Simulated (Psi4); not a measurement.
H$_{2}$P, charge +1, singlet, geometry from GFN2-xTB (a state made from the parent by changing its charge); Psi4 1.11 with MP2/6-311G**.

Here is a job for Psi4.
```
memory 2 GB

molecule {
1 1
  P     0.00298876   -0.00086836    0.11361593
  H    -0.02221062    1.04462925   -0.84419066
  H    -0.02262082   -1.03160389   -0.86004835
}

set basis 6-311g**

energy('mp2')
print_variables()
```

### Question
Write the output that Psi4 gives for this input, abridged.

### Answer

```
    SCF Algorithm Type (re)set to DF.

   => Loading Basis Set <=

    Name: 6-311G**
    Role: ORBITAL
    Keyword: BASIS

         ---------------------------------------------------------
                                   SCF
               by Justin Turney, Rob Parrish, Andy Simmonett
                          and Daniel G. A. Smith
                              RHF Reference
         ---------------------------------------------------------

  ==> Geometry <==

    Molecular point group: cs
    Full point group: Cs

    Geometry (in Angstrom), charge = 1, multiplicity = 1:

       Center              X                  Y                   Z               Mass
    ------------   -----------------  -----------------  -----------------  -----------------
         P           -0.059026759468    -0.000450980870     0.000000000000    30.973761998420
         H            0.899111264299     1.045046629136     0.000000000000     1.007825032230
         H            0.914974257330    -1.031186510876     0.000000000000     1.007825032230

  Running in cs symmetry.

  Rotational constants: A =      9.54377  B =      7.76004  C =      4.27998 [cm^-1]
  Rotational constants: A = 286114.96256  B = 232640.04094  C = 128310.65947 [MHz]
  Nuclear repulsion =   11.449405744044443

  Charge       = 1
  Multiplicity = 1
  Electrons    = 16
  Nalpha       = 8
  Nbeta        = 8

  ==> Algorithm <==

  SCF Algorithm Type is DF.
  DIIS enabled.
  MOM disabled.
  Fractional occupation disabled.
  Guess Type is SAD.
  Energy threshold   = 1.00e-08
  Density threshold  = 1.00e-08
  Integral threshold = 1.00e-12

  ==> Primary Basis <==

  Basis Set: 6-311G**
    Blend: 6-311G**
    Number of shells: 20
    Number of basis functions: 38
    Number of Cartesian functions: 39
    Spherical Harmonics?: true
    Max angular momentum: 2

   => Loading Basis Set <=

    Name: (6-311G** AUX)
    Role: JKFIT
    Keyword: DF_BASIS_SCF

  ==> Integral Setup <==

  SCF_SUBTYPE=INCORE selected. In-core MEM_DF algorithm will be used.
  Using in-core AOs.

  ==> MemDFJK: Density-Fitted J/K Matrices <==

    J tasked:                   Yes
    K tasked:                   Yes
    wK tasked:                   No
    Algorithm:                 Core
    Schwarz Cutoff:           1E-12
    Mask sparsity (%):       0.0000
    Fitting Condition:        1E-10

   => Auxiliary Basis Set <=

  Basis Set: (6-311G** AUX)
    Blend: CC-PVTZ-JKFIT
    Number of shells: 57
    Number of basis functions: 181
    Number of Cartesian functions: 215
    Spherical Harmonics?: true
    Max angular momentum: 4

  Minimum eigenvalue in the overlap matrix is 2.4381875706E-02.
  Reciprocal condition number of the overlap matrix is 5.6698228194E-03.
    Using symmetric orthogonalization.

  ==> Pre-Iterations <==

  SCF Guess: Superposition of Atomic Densities via on-the-fly atomic UHF (no occupation information).

   -------------------------
    Irrep   Nso     Nmo
   -------------------------
     A'        29      29
     A"         9       9
   -------------------------
    Total      38      38
   -------------------------

  ==> Iterations <==

                           Total Energy        Delta E     RMS |[F,P]|

   @DF-RHF iter SAD:  -341.37450419385385   -3.41375e+02   0.00000e+00
   @DF-RHF iter   1:  -341.49736229060431   -1.22858e-01   7.39326e-03 DIIS/ADIIS
   @DF-RHF iter   2:  -341.53210422802215   -3.47419e-02   1.27714e-03 DIIS/ADIIS
   @DF-RHF iter   3:  -341.53347523021642   -1.37100e-03   3.29311e-04 DIIS/ADIIS
   @DF-RHF iter   4:  -341.53361489990124   -1.39670e-04   6.28312e-05 DIIS
   @DF-RHF iter   5:  -341.53361948314955   -4.58325e-06   1.43599e-05 DIIS
   @DF-RHF iter   6:  -341.53361961056117   -1.27412e-07   1.97213e-06 DIIS
   @DF-RHF iter   7:  -341.53361961430483   -3.74365e-09   3.09596e-07 DIIS
   @DF-RHF iter   8:  -341.53361961442909   -1.24260e-10   5.57880e-08 DIIS
   @DF-RHF iter   9:  -341.53361961443409   -5.00222e-12   7.58057e-09 DIIS
  Energy and wave function converged.

  ==> Post-Iterations <==

    Orbital Energies [Eh]
    ---------------------

    Doubly Occupied:

[...]
    Virtual:

[...]
    Final Occupation by Irrep:
             Ap   App
    DOCC [     7,    1 ]
    NA   [     7,    1 ]
    NB   [     7,    1 ]

  @DF-RHF Final Energy:  -341.53361961443409

   => Energetics <=

    Nuclear Repulsion Energy =             11.4494057440444426
    One-Electron Energy =                -489.5953868242624480
    Two-Electron Energy =                 136.6123614657839198
    Total Energy =                       -341.5336196144340875

Computation Completed

Properties will be evaluated at   0.000000,   0.000000,   0.000000 [a0]

Properties computed using the SCF density matrix

 Multipole Moments:

 ------------------------------------------------------------------------------------
     Multipole            Electronic (a.u.)      Nuclear  (a.u.)        Total (a.u.)
 ------------------------------------------------------------------------------------

 L = 1.  Multiply by 2.5417464519 to convert [e a0] to [Debye]
 Dipole X            :         -1.2545932            1.7549587            0.5003655
 Dipole Y            :         -0.0095854            0.0134084            0.0038229
 Dipole Z            :          0.0000000            0.0000000            0.0000000
 Magnitude           :                                                    0.5003801

 ------------------------------------------------------------------------------------

  //>>>>>>>>>>>>>>>>>>>>>>>>>>>>>>>>>>>//
  //               DFMP2               //
  //<<<<<<<<<<<<<<<<<<<<<<<<<<<<<<<<<<<//

   => Loading Basis Set <=

    Name: (6-311G** AUX)
    Role: RIFIT
    Keyword: DF_BASIS_MP2

	 --------------------------------------------------------
	                          DF-MP2
	      2nd-Order Density-Fitted Moller-Plesset Theory

	        Rob Parrish, Justin Turney, Andy Simmonett,
	           Ed Hohenstein, and C. David Sherrill
	 --------------------------------------------------------

   => Auxiliary Basis Set <=

  Basis Set: (6-311G** AUX)
    Blend: CC-PVTZ-RI
    Number of shells: 52
    Number of basis functions: 182
    Number of Cartesian functions: 226
    Spherical Harmonics?: true
    Max angular momentum: 4

	 --------------------------------------------------------
	                 NBF =    38, NAUX =   182
	 --------------------------------------------------------
	   CLASS    FOCC     OCC    AOCC    AVIR     VIR    FVIR
	   PAIRS       0       8       8      30      30       0
	 --------------------------------------------------------

	-----------------------------------------------------------
	 ==================> DF-MP2 Energies <====================
	-----------------------------------------------------------
	 Reference Energy          =    -341.5336196144340875 [Eh]
	 Singles Energy            =      -0.0000000000000000 [Eh]
	 Same-Spin Energy          =      -0.0452559863463327 [Eh]
	 Opposite-Spin Energy      =      -0.1771641339606039 [Eh]
	 Correlation Energy        =      -0.2224201203069366 [Eh]
	 Total Energy              =    -341.7560397347410230 [Eh]
	-----------------------------------------------------------
	 ================> DF-SCS-MP2 Energies <==================
	-----------------------------------------------------------
	 SCS Same-Spin Scale       =       0.3333333333333333 [-]
	 SCS Opposite-Spin Scale   =       1.2000000000000000 [-]
	 SCS Same-Spin Energy      =      -0.0150853287821109 [Eh]
	 SCS Opposite-Spin Energy  =      -0.2125969607527247 [Eh]
	 SCS Correlation Energy    =      -0.2276822895348356 [Eh]
	 SCS Total Energy          =    -341.7613019039688993 [Eh]
	-----------------------------------------------------------

  Variable Map:
  ----------------------------------------------------------------------------
[...]
  Array Variable Map:
  ----------------------------------------------------------------------------
[...]
[...]
```
